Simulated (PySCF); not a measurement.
Screening by computed properties: pick the candidate that meets the target.

Species are written as SMILES; each is one conformer at its optimised geometry, gas phase, non-relativistic unless stated; the electronic structure was computed with PySCF and density fitting.

The conformers computed, where there is a choice (atom-mapped SMILES and torsion angles):
- `[H]/[N:1]=[CH:2]\[SiH2:3][SH:4]`: N1–C2–Si3–S4 -124°, H–S4–Si3–C2 59°
- `[F:1][GeH2:2][CH:3]([Cl:4])[Cl:5]`: F1–Ge2–C3–Cl4 175°
- `[CH3:1][c:2]1[cH:3][cH:4][cH:5][c:6]([N+:7](=[O:8])[O-:9])[cH:10]1`: C5–C6–N7–O8 -179°
- `[CH3:1][CH2:2][O:3][C:4](=[O:5])[C:6]([F:7])([F:8])[F:9]`: C1–C2–O3–C4 82°, C2–O3–C4–O5 1°, O3–C4–C6–F7 177°

Problem. Wanted: dipole moment below 2.5 D (CAM-B3LYP/def2-SVPD) and lowest singlet excitation below 5 eV (TDDFT CAM-B3LYP/def2-SVPD), at PBE0-D3(BJ)/def2-SVP geometries. Which candidate meets both?
A. `CC1=CC([N+](=O)[O-])=CC=C1`
B. `CCOC(=O)C(F)(F)F`
C. `[H]/N=C\[SiH2]S`
D. `[F][GeH2][CH](Cl)Cl`

Solution. C. Computed values:
```csv
species,dipole moment,lowest singlet excitation
[H]/N=C\[SiH2]S,1.21 D,4.26 eV
[F][GeH2][CH](Cl)Cl,1.70 D,6.42 eV
CCOC(=O)C(F)(F)F,3.26 D,5.73 eV
CC1=CC([N+](=O)[O-])=CC=C1,5.05 D,4.08 eV
```

Problem. Wanted: HOMO energy above -9.4 eV (CAM-B3LYP/def2-SVPD) and electronic spatial extent ⟨r²⟩ about the centre of nuclear charge below 1400 bohr² (CAM-B3LYP/def2-SVPD), at PBE0-D3(BJ)/def2-SVP geometries. Which candidate meets both?
A. `CCOC(=O)C(F)(F)F`
B. `[F][GeH2][CH](Cl)Cl`
C. `[H]/N=C\[SiH2]S`
D. `CC1=CC([N+](=O)[O-])=CC=C1`

Solution. C. Computed values:
```csv
species,HOMO energy,electronic spatial extent ⟨r²⟩ about the centre of nuclear charge
CCOC(=O)C(F)(F)F,-10.56 eV,1251 bohr²
[F][GeH2][CH](Cl)Cl,-9.85 eV,1069 bohr²
CC1=CC([N+](=O)[O-])=CC=C1,-8.99 eV,1511 bohr²
[H]/N=C\[SiH2]S,-8.72 eV,634 bohr²
```

Time and hardware: 4 timed runs behind this (TDDFT CAM-B3LYP/def2-SVPD; inputs of 8 to 17 atoms) took 61 s to 4 min of wall time each, on one thread of various AMD EPYC, Arm Neoverse and Intel Xeon processors (where recorded). Some hosts were shared with other jobs.
